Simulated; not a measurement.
The gradient vanishes at this geometry of CH7ClSi2 (point group C1).

```xyz
11

C     -1.5948    -0.7212    -0.0026
Si    -0.4417     0.7476    -0.2346
Si     1.7894     0.2079     0.2817
Cl     2.4091    -1.3961    -0.9010
H     -1.5933    -1.0623     1.0344
H     -2.6184    -0.4485    -0.2679
H     -1.2907    -1.5570    -0.6353
H     -0.4863     1.2332    -1.6376
H     -0.8435     1.8740     0.6506
H      1.9535    -0.2105     1.6948
H      2.7168     1.3331     0.0175
```
Charge 0, spin multiplicity 1.

Question: Minimum or saddle, according to B3LYP (VWN5)/def2-TZVP, restricted?

Answer: Minimum. Harmonic wavenumbers (cm⁻¹): 48, 95, 153, 181, 387, 409, 491, 521, 620, 670, 688, 738 (the lowest ones).
